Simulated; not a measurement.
Values are calculated unless marked as measured or tabulated.
Ionisation ladder of protactinium, from Pa22+ to Pa43+. Each ion is in the ground configuration listed by NIST, and IE = E(next ion) - E(this ion). Code: a radial shooting solver on a logarithmic mesh with Libxc functionals. Model: non-relativistic Kohn-Sham, PBE, spin-polarised, spherical densities, point nucleus; open shells are filled with parallel spins first (spin-orbit coupling, left out, can overturn this in heavy ions); relativity is left out, which matters for an element this heavy.

| species | configuration | E (hartree) | IE, Delta-SCF (eV) | IE, NIST (eV) | kind | error (eV) |
|---|---|---|---|---|---|---|
| Pa22+ | [Xe] 4f14 5d1 | -24835.7839 | 544.38 | 546 | theory | -1.6 |
| Pa23+ | [Xe] 4f14 | -24815.7785 | 666.87 | 690 | theory | -23.1 |
| Pa24+ | [Kr] 4d10 4f14 5s2 5p5 | -24791.2715 | 696.60 | 720 | theory | -23.4 |
| Pa25+ | [Kr] 4d10 4f14 5s2 5p4 | -24765.6720 | 726.30 | 760 | theory | -33.7 |
| Pa26+ | [Kr] 4d10 4f14 5s2 5p3 | -24738.9810 | 763.78 | 790 | theory | -26.2 |
| Pa27+ | [Kr] 4d10 4f14 5s2 5p2 | -24710.9125 | 794.47 | 880 | theory | -85.5 |
| Pa28+ | [Kr] 4d10 4f14 5s2 5p1 | -24681.7161 | 825.10 | 920 | theory | -94.9 |
| Pa29+ | [Kr] 4d10 4f14 5s2 | -24651.3944 | 910.39 | 1020 | theory | -109.6 |
| Pa30+ | [Kr] 4d10 4f14 5s1 | -24617.9381 | 944.92 | 1060 | theory | -115.1 |
| Pa31+ | [Kr] 4d10 4f14 | -24583.2130 | 1243.9 | 1150 | theory | +93.9 |
| Pa32+ | [Kr] 4d10 4f13 | -24537.5002 | 1305.8 | 1220 | theory | +85.8 |
| Pa33+ | [Kr] 4d10 4f12 | -24489.5120 | 1368.7 | 1300 | theory | +68.7 |
| Pa34+ | [Kr] 4d10 4f11 | -24439.2123 | 1432.6 | 1370 | theory | +62.6 |
| Pa35+ | [Kr] 4d10 4f10 | -24386.5652 | 1497.4 | 1450 | theory | +47.4 |
| Pa36+ | [Kr] 4d10 4f9 | -24331.5363 | 1563.1 | 1520 | theory | +43.1 |
| Pa37+ | [Kr] 4d10 4f8 | -24274.0919 | 1629.8 | 1600 | theory | +29.8 |
| Pa38+ | [Kr] 4d10 4f7 | -24214.1995 | 1714.0 | 1670 | theory | +44.0 |
| Pa39+ | [Kr] 4d10 4f6 | -24151.2105 | 1783.6 | 1760 | theory | +23.6 |
| Pa40+ | [Kr] 4d10 4f5 | -24085.6662 | 1854.0 | 1830 | theory | +24.0 |
| Pa41+ | [Kr] 4d10 4f4 | -24017.5326 | 1925.4 | 1910 | theory | +15.4 |
| Pa42+ | [Kr] 4d10 4f3 | -23946.7767 | 1997.6 | 1980 | theory | +17.6 |
| Pa43+ | [Kr] 4d10 4f2 | -23873.3659 | 2070.7 | 2060 | theory | +10.7 |

Reference values: NIST Atomic Spectra Database (exp. = measured, semi-emp. = semi-empirical, theory = theoretical value adopted there). The ionisation energy per charge of the ion left behind rises most, in proportion, at Pa31+ ([Kr] 4d10 4f14), from 30.481 to 38.872 eV. Relativity is left out here, which matters for elements this heavy. Open shells are spherical and high-spin; term and fine-structure splittings are not resolved.

Timing: 23 timed runs behind this took 0.16 to 0.24 s of wall time each (median 0.18 s), on one thread (processor not recorded).
